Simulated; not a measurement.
All-electron atom: Sb+ in [Kr] 4d10 5s1 5p2 4f1 (not the ground configuration).

All-electron calculation, Dirac Kohn-Sham, BLYP, spin-unpolarised, spherical densities, point nucleus; open shells fill j = l - 1/2 first. Program: a radial shooting solver on a logarithmic mesh with Libxc functionals.

Energy parts (eV):
total: -176413.751
kinetic: 186175.460
electron-nucleus: -427625.198
Hartree: 69682.601
exchange-correlation: -4646.614

Orbitals (lengths in bohr, moments of r in powers of bohr):
| orbital | occ. | eigenvalue (eV) | <r^4> | <r^2> | <1/r> | <r> |
|---|---|---|---|---|---|---|
| 1s1/2 | 2 | -30305.38 | 3.124e-06 | 0.001094 | 54.33 | 0.02842 |
| 2s1/2 | 2 | -4623.295 | 0.0005386 | 0.01767 | 12.63 | 0.1222 |
| 2p1/2 | 2 | -4326.583 | 0.0003460 | 0.01311 | 12.61 | 0.1032 |
| 2p3/2 | 4 | -4074.638 | 0.0004095 | 0.01441 | 11.70 | 0.1087 |
| 3s1/2 | 2 | -918.6099 | 0.02380 | 0.1249 | 4.475 | 0.3303 |
| 3p1/2 | 2 | -797.3337 | 0.02296 | 0.1197 | 4.385 | 0.3209 |
| 3p3/2 | 4 | -750.8556 | 0.02618 | 0.1281 | 4.163 | 0.3322 |
| 3d3/2 | 4 | -536.6097 | 0.02200 | 0.1092 | 4.013 | 0.3034 |
| 3d5/2 | 6 | -526.9488 | 0.02292 | 0.1117 | 3.955 | 0.3069 |
| 4s1/2 | 2 | -163.9412 | 0.7413 | 0.7067 | 1.772 | 0.7903 |
| 4p1/2 | 2 | -122.9088 | 0.9612 | 0.7900 | 1.658 | 0.8317 |
| 4p3/2 | 4 | -114.2776 | 1.105 | 0.8463 | 1.586 | 0.8609 |
| 4d3/2 | 4 | -49.3623 | 2.623 | 1.218 | 1.311 | 1.017 |
| 4d5/2 | 6 | -48.1051 | 2.762 | 1.249 | 1.293 | 1.029 |
| 4f5/2 | 1 | -2.3366 | 8203 | 71.10 | 0.1537 | 7.851 |
| 4f7/2 | 0 | -2.3363 | 8209 | 71.13 | 0.1536 | 7.853 |
| 5s1/2 | 1 | -26.0103 | 35.86 | 4.886 | 0.6238 | 2.083 |
| 5p1/2 | 2 | -17.2436 | 71.10 | 6.769 | 0.5261 | 2.443 |
| 5p3/2 | 0 | -16.3578 | 81.50 | 7.254 | 0.5060 | 2.530 |
| 5d3/2 | 0 | -6.3232 | 600.8 | 18.99 | 0.3124 | 4.056 |
| 5d5/2 | 0 | -6.2583 | 623.0 | 19.35 | 0.3094 | 4.095 |
| 6s1/2 | 0 | -6.9683 | 1224 | 29.09 | 0.2522 | 5.094 |
| 6p1/2 | 0 | -5.0040 | 2708 | 43.39 | 0.2059 | 6.223 |
| 6p3/2 | 0 | -4.8527 | 2994 | 45.73 | 0.2000 | 6.391 |

The highest occupied level is 4f5/2 at -2.337 eV. The configuration is held as typed, so some empty levels lie below it. The density falls to 0.001 e/bohr^3 at r = 4.21 bohr.

Run time: the calculation behind this took 0.26 s of wall time on one thread (processor not recorded).
